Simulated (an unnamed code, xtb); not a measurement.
# Two isomers of C3H10AlNO

Structure X is `C[O+]1CC[NH][AlH2-]1`, a singlet and structure Y is `C[O][AlH][N](C)C`, a singlet. Both are isolated molecules in the gas phase, relaxed with PBE0-D3(BJ)/def2-SVP; the shapes shown needn't be the lowest conformers.

X (Å):

```json
{"atom": "C", "x (Å)": "-0.7418", "y (Å)": "0.9597", "z (Å)": "-2.4650"}
{"atom": "C", "x (Å)": "-1.5271", "y (Å)": "-0.6106", "z (Å)": "-0.8115"}
{"atom": "C", "x (Å)": "-0.9882", "y (Å)": "-1.3268", "z (Å)": "0.4095"}
{"atom": "Al", "x (Å)": "0.7326", "y (Å)": "0.8123", "z (Å)": "0.1417"}
{"atom": "N", "x (Å)": "-0.2371", "y (Å)": "-0.3639", "z (Å)": "1.1670"}
{"atom": "O", "x (Å)": "-0.4353", "y (Å)": "0.1580", "z (Å)": "-1.3410"}
{"atom": "H", "x (Å)": "-1.5079", "y (Å)": "1.7106", "z (Å)": "-2.2110"}
{"atom": "H", "x (Å)": "-1.0984", "y (Å)": "0.3235", "z (Å)": "-3.2897"}
{"atom": "H", "x (Å)": "0.1814", "y (Å)": "1.4683", "z (Å)": "-2.7704"}
{"atom": "H", "x (Å)": "-1.8838", "y (Å)": "-1.2990", "z (Å)": "-1.5951"}
{"atom": "H", "x (Å)": "-2.3351", "y (Å)": "0.0892", "z (Å)": "-0.5336"}
{"atom": "H", "x (Å)": "-0.4037", "y (Å)": "-2.2111", "z (Å)": "0.0660"}
{"atom": "H", "x (Å)": "-1.8605", "y (Å)": "-1.7322", "z (Å)": "0.9579"}
{"atom": "H", "x (Å)": "-0.0074", "y (Å)": "-0.6818", "z (Å)": "2.1001"}
{"atom": "H", "x (Å)": "2.2173", "y (Å)": "0.4525", "z (Å)": "-0.3472"}
{"atom": "H", "x (Å)": "0.3684", "y (Å)": "2.3734", "z (Å)": "0.2115"}
```

Y (Å):

```xyz
16

C     0.1184    2.4397    0.7075
C     0.4356   -2.6427   -1.7239
C    -0.8553   -0.7708   -2.5251
Al    0.6087   -0.2985   -0.1413
N     0.0418   -1.2738   -1.5149
O     0.0320    1.2966   -0.0682
H    -0.8788    2.7429    1.0755
H     0.5180    3.2862    0.1195
H     0.7720    2.3170    1.5927
H     1.5931   -0.9131    0.9329
H    -0.4341   -3.3304   -1.7277
H     0.9583   -2.7827   -2.6917
H     1.1195   -2.9830   -0.9295
H    -0.4024   -0.8093   -3.5362
H    -1.1227    0.2760   -2.3165
H    -1.7951   -1.3571   -2.5722
```

Question: Which of the two would you expect CCSD(T)/def2-SVP + ΔMP2/def2-TZVPP electronic energies to favour?

Answer: Structure Y; the calculation gives E(Y) − E(X) = −27.4 kcal/mol.

Level by level:

```csv
level,geometry,E(Y) − E(X) (kcal/mol),departure from the last row (kcal/mol),"job, with rough time for the two"
GFN2-xTB,GFN2-xTB,−18.0,+9.3,optimisation
HF/STO-3G,GFN2-xTB,+5.2,+32.6,"single point, 0.34 s"
r2SCAN-D4/def2-SVP,GFN2-xTB,−26.4,+1.0,"single point, 4 s"
PBE0-D3(BJ)/def2-SVP,PBE0-D3(BJ)/def2-SVP,−23.5,+3.9,"optimisation, 57 s"
HF/def2-SVP,PBE0-D3(BJ)/def2-SVP,−25.7,+1.6,part of the CCSD(T) run
MP2/def2-SVP,PBE0-D3(BJ)/def2-SVP,−25.4,+2.0,part of the CCSD(T) run
CCSD(T)/def2-SVP,PBE0-D3(BJ)/def2-SVP,−24.2,+3.1,single point
CCSD(T)/def2-SVP + ΔMP2/def2-TZVPP,PBE0-D3(BJ)/def2-SVP,−27.4,,"single point, 59 s"
```

As drawn, Y has 1 C–N, 2 C–H in place of 1 C–O, 1 C–C, 1 N–H, 1 Al–H. Structure X has a 5-membered ring, Y no ring.

HF/STO-3G puts the two in the other order. The largest departure from CCSD(T)/def2-SVP + ΔMP2/def2-TZVPP is that of HF/STO-3G, 32.6 kcal/mol. The last row adds to CCSD(T) the change of the MP2 difference between the two basis sets, here −3.1 kcal/mol, a large step that makes the value less sure.

With thermal terms from frequencies at re-optimised GFN2-xTB minima (ideal gas, soft modes damped towards free rotors, one conformer each, 298.15 K, 1 atm): the zero-point term adds +1.2 kcal/mol; ΔH is −25.3 and ΔG −27.8 kcal/mol.

The correlated steps freeze 10 core orbitals. Codes used: unnamed code, xtb 6.7.1; the last row on 4 threads of Arm Neoverse V1 on a shared host.

Wall-clock times with 16 atoms in the input: unnamed code (10 runs), 0.16 to 30 s each. They ran on 4 threads of Arm Neoverse V1. The times give a sense of scale. The machines were shared with other jobs. The unnamed code was a development build.
